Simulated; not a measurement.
Values are calculated unless marked as measured or tabulated.
Species: Ba I. Configuration: [Xe] 6s2 (the NIST ground configuration). Code: a radial shooting solver on a logarithmic mesh with Libxc functionals. Model: Dirac Kohn-Sham, PBE, spin-unpolarised, spherical densities, point nucleus.

Spin-orbit splittings of the eigenvalues, e(l+1/2) - e(l-1/2), with zeta = 2 splitting/(2l+1) and mean radii in bohr:

shell	occ.	splitting (eV)	zeta (eV)	<r> j=l-1/2	<r> j=l+1/2
2p	6	381.7	254.5	0.09193	0.09793
3p	6	73.79	49.19	0.2815	0.2934
3d	10	15.73	6.291	0.2644	0.2681
4p	6	15.38	10.25	0.6969	0.7241
4d	10	2.613	1.045	0.7947	0.8047
5p	6	2.071	1.381	1.863	1.948
5d	0	0.1224	0.04894	3.511	3.599
6p	0	0.1347	0.08977	6.263	6.531

The calculation behind this needed 0.15 s of wall time on one thread of Arm Neoverse V2. The host was shared, so the time is rough.
